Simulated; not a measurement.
The gradient vanishes at this geometry of H3S2Si (charge +1) (point group Cs).

```xyz
6

S      1.3493    -0.5876    -0.6237
S      2.5819     0.0727     0.6658
Si    -0.7646     0.0791    -0.0460
H     -1.1420     0.8281    -1.2792
H     -1.4298    -1.2511     0.0663
H     -0.5945     0.8626     1.2012
```
Charge +1, spin multiplicity 1.

**Question.** A frequency calculation with PBE/def2-TZVP, restricted as run follows. What does it show?

**Answer.** Minimum. Vibrational wavenumbers (cm⁻¹): 60, 159, 342, 416, 547, 687, 786, 861, 862, 2165, 2195, 2250. Another start of this set ends 224.7 kJ/mol lower at this level ([H]/[S+]=[SiH]\S; C2v).
